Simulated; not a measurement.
Coulomb parameter of the 6d shell of the dubnium ion Db3+ in the model configuration [Rn] 5f14 6d1 7p1, as a second difference U = [E(n + 0.25) + E(n - 0.25) - 2 E(n)] / (0.25)^2 with all orbitals relaxed. "Bare": the charge of the atom changes with n. "Screened": the 7p shell takes up the change at fixed total charge, which measures U(6d,6d) + U(7p,7p) - 2 U(6d,7p). Calculated with a radial shooting solver on a logarithmic mesh with Libxc functionals: scalar-relativistic Kohn-Sham, PBE, spin-unpolarised, spherical densities, finite nucleus; Fermi nuclear charge, rms radius 5.96 fm (estimated from 0.836 A^(1/3) + 0.57 fm). Estimate both.

Answer. U(bare) = 10.476 eV, U(screened by 7p) = 1.123 eV, against the Slater integral F0(6d,6d) = 12.235 eV with frozen orbitals.

Time and hardware: 5 timed runs behind this took 0.25 to 0.26 s of wall time each (median 0.26 s), on one thread (processor not recorded).
